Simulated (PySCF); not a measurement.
The calculation used delta-SCF UKS SCAN, pcX-2 on the ionised atom, pcseg-1 elsewhere, spin-free X2C (PySCF 2.14.0). Geometries: PBE0-D3(BJ)/def2-SVP; isolated species, one conformer each. Values against the vacuum level.

**Question.** Rank by computed C 1s binding energy, lowest first.
A. C3 in `[CH3:1][O:2][c:3]1[cH:4][cH:5][s:6][cH:7]1`
B. C1 in `[CH3:1][N:2]=[C:3]=[S:4]`
C. C5 in `[CH3:1][S:2][c:3]1[cH:4][cH:5][cH:6][o:7]1`
D. C5 in `[O:1]=[CH:2][C:3]1=[CH:4][CH2:5]1`
E. C4 in `[CH3:1][O:2][c:3]1[cH:4][cH:5][cH:6][s:7]1`

**Answer.** E (289.91 eV), C (290.35 eV), D (291.50 eV), A (291.90 eV), B (293.20 eV).

The highest is bonded to N and 3 H, the lowest to 2 C (aromatic in the SMILES) and H; the range is 3.29 eV.

**Question.** Rank by computed O 1s binding energy, lowest first.
A. Oxygen in `c1c(csc1)OC`
B. Oxygen in `O=CC1=CC1`
C. Oxygen in `o1c(ccc1)SC`
D. Oxygen in `[BH3-]B(O)O`

**Answer.** D (533.62 eV), B (537.69 eV), A (539.03 eV), C (539.84 eV).

From the lowest up, the atoms are bonded to: H and B in a species of charge -1 (533.62); C (double bond) (537.69); 2 C (539.03); 2 C (aromatic in the SMILES) (539.84).

**Question.** Order these sites by rising S 1s binding energy.
A. Sulfur in `c1c(OC)ccs1`
B. Sulfur in `CN=C=S`
C. Sulfur in `CSc1ccco1`

**Answer.** B (2476.76 eV), C (2477.43 eV), A (2477.75 eV).

From the lowest up, the atoms are bonded to: C (double bond) (2476.76); 2 C (2477.43); 2 C (aromatic in the SMILES) (2477.75).

The basis sets have no added diffuse functions, a weakness for anions.

Timing: 6 timed runs behind this (inputs of 7 to 13 atoms) needed 12 to 95 s of wall time each (median 36 s), on one thread of Intel Xeon Platinum 8259CL or Intel Xeon Platinum 8375C (where recorded). Some hosts were shared, so the times are rough.
